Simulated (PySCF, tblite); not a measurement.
Isomers of C4H10ClSi (doublet state), one GFN2-xTB conformer each. Single-point energies are computed at B3LYP/pcH-1 (PySCF, gas phase, no added dispersion term), electronic only. GFN2-xTB treats the open shell by occupation alone, and not every SCF solution was tested for stability.

Problem. Rank them by B3LYP/pcH-1 energy, lowest first (kcal/mol).
A. `[CH2:1][C@H:2]([SiH3:3])[CH2:4][CH2:5][Cl:6]` (doublet state) with H–C1–C2–Si3 -89° and 87°, C1–C2–C4–C5 -67°, C2–C4–C5–Cl6 180°
B. `[CH3:1][C@@H:2]([SiH2:3])[CH2:4][CH2:5][Cl:6]` (doublet state) with C1–C2–Si3–H -159° and 71°, C1–C2–C4–C5 173°, C2–C4–C5–Cl6 -178°
C. `[CH3:1][SiH:2][C:3]([CH3:4])([CH3:5])[Cl:6]` (doublet state) with C1–Si2–C3–C4 53°
D. `[CH3:1][C@H:2]([SiH3:3])[CH2:4][CH:5][Cl:6]` (doublet state) with C1–C2–C4–C5 -64°, C2–C4–C5–Cl6 98°
E. `[CH2:1][C@:2]([CH3:3])([Cl:4])[SiH2:5][CH3:6]` (doublet state) with H–C1–C2–C3 -2° and 173°, C1–C2–Si5–C6 50°
F. `[CH3:1][C:2]([SiH3:3])[CH2:4][CH2:5][Cl:6]` (doublet state) with C1–C2–C4–C5 71°, C2–C4–C5–Cl6 64°
G. `[CH2:1][SiH2:2][C:3]([CH3:4])([CH3:5])[Cl:6]` (doublet state) with H–C1–Si2–C3 -50° and 132°, C1–Si2–C3–C4 -57°

Solution. C (0.0), E (10.2), G (12.2), B (13.9), F (15.6), D (21.1), A (21.8).

Neighbours under 5.0 kcal/mol apart ([CH2][C@](C)(Cl)[SiH2]C and [CH2][SiH2]C(C)(C)Cl; [CH2][SiH2]C(C)(C)Cl and C[C@@H]([SiH2])CCCl; C[C@@H]([SiH2])CCCl and C[C]([SiH3])CCCl; C[C@H]([SiH3])C[CH]Cl and [CH2][C@H]([SiH3])CCCl) can change places with a better method, another conformer or zero-point energy. GFN2-xTB itself gives, in the same order: 0.0, 12.8, 15.4, 1.9, 3.9, 7.6, 13.1. Both levels put the same isomer lowest; measured from each level's own lowest isomer, the values differ by up to 13.5 kcal/mol (C[C@H]([SiH3])C[CH]Cl: 7.6 against 21.1).

Problem. What happens when harmonic zero-point energies from GFN2-xTB frequencies are added?

Solution. 
```
                 SMILES  ZPE (kcal/mol)  electronic (kcal/mol)  with ZPE (kcal/mol)
        C[SiH]C(C)(C)Cl            79.8                    0.0                  0.0
[CH2][C@](C)(Cl)[SiH2]C            76.0                   10.2                  6.3
   [CH2][SiH2]C(C)(C)Cl            76.3                   12.2                  8.6
    C[C@@H]([SiH2])CCCl            79.4                   13.9                 13.5
       C[C]([SiH3])CCCl            76.2                   15.6                 12.0
  C[C@H]([SiH3])C[CH]Cl            76.2                   21.1                 17.5
 [CH2][C@H]([SiH3])CCCl            75.6                   21.8                 17.6
```

The zero-point energies span 4.2 kcal/mol. The lowest isomer stays, but the order above it changes.

Wall times with 16 atoms in the input: PySCF (7 runs), 62 s to 1.7 min each. They ran on one thread of various Arm Neoverse and Intel Xeon processors. The times give a sense of scale. The hosts were shared, so the times are rough.
